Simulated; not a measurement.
Reactions of `F[SiH](Cl)O[SiH3]`.

Isolated molecules relaxed with PBE0-D4/def2-TZVP; ΔE leaves out vibrations. CCSD(T)/CBS adds triple-zeta CCSD(T) − MP2 to the extrapolated MP2 energy (def2 sets, frozen cores). This one scheme is used for every species, atoms too. For atomizations the MP2-based limit and the directly extrapolated one differ by several kJ/mol either way, and by 10 to 25 for some Ge, Se and Sn compounds, so smaller differences from it don't rank the levels. Functionals use def2-TZVPP. Open shells (•) are unrestricted, without spin–orbit coupling. Spin–orbit coupling would lower the free atoms: a little for Cl, F, O, Si. Bonds to Ge are less sure, by a few kJ/mol each and by 10 to 20 or more in all where they break to atoms, as the def2 sets lack core-valence functions. Scalar relativity is left out up to krypton. One conformer a species, not always the lowest.

| reaction | HF/CBS(def2) (eV) | r2SCAN-D4 (eV) | CCSD(T)/CBS(def2) (eV) |
| --- | --- | --- | --- |
| `F[SiH](Cl)O[SiH3]` + HCl → `[SiH3]O[SiH](Cl)Cl` + H–F | 0.71 | 0.53 | 0.50 |
| `F[SiH](Cl)O[SiH3]` → `O[Si](F)([SiH3])Cl` | 1.47 | 1.05 | 1.14 |
| `F[SiH](Cl)O[SiH3]` + H–F → `F[SiH](F)Cl` + silanol | -0.19 | -0.21 | -0.13 |
| `F[SiH](Cl)O[SiH3]` + CH₃SH → `CS[SiH](F)Cl` + silanol | 1.04 | 0.69 | 0.74 |
| `F[SiH](Cl)O[SiH3]` + `NB(F)S` → `[SiH3]O[SiH](S)Cl` + `NB(F)F` | 0.11 | 0.08 | 0.09 |
| `F[SiH](Cl)O[SiH3]` → Cl• + F• + 4 H• + O• + 2 Si• | 25.75 | 33.81 | 34.01 |
| `F[SiH](Cl)O[SiH3]` → `O[SiH](F)[SiH2]Cl` | 1.71 | 1.33 | 1.40 |
| `F[SiH](Cl)O[SiH3]` + `BB(F)BF` → `B[Si](F)(Cl)O[SiH3]` + `FBBF` | 0.02 | 0.06 | 0.01 |
| `F[SiH](Cl)O[SiH3]` + `[OH][GeH3]` → `F[SiH](Cl)[O][GeH3]` + silanol | -0.02 | -0.04 | -0.04 |
| `F[SiH](Cl)O[SiH3]` + ethylene → `C=C[SiH](F)O[SiH3]` + HCl | 1.14 | 1.06 | 1.04 |

Largest T1 diagnostic: 0.014, for `BB(F)BF`.

Wall-clock times of runs on species here (2 to 13 atoms): PBE0-D4/def2-TZVPP single point (20 runs), 0.15 to 5.5 s each on 2 to 4 threads, plus one NVIDIA H100 GPU for one of the runs; PBE0-D4/def2-TZVP vibrational analysis (17 runs), 1.2 s to 2.3 min each on 2 to 4 threads, plus one NVIDIA H100 GPU for one of the runs. They ran on various AMD EPYC, Arm Neoverse and Intel Xeon processors (where recorded). Some hosts and some GPUs were shared, and the program was a development build.
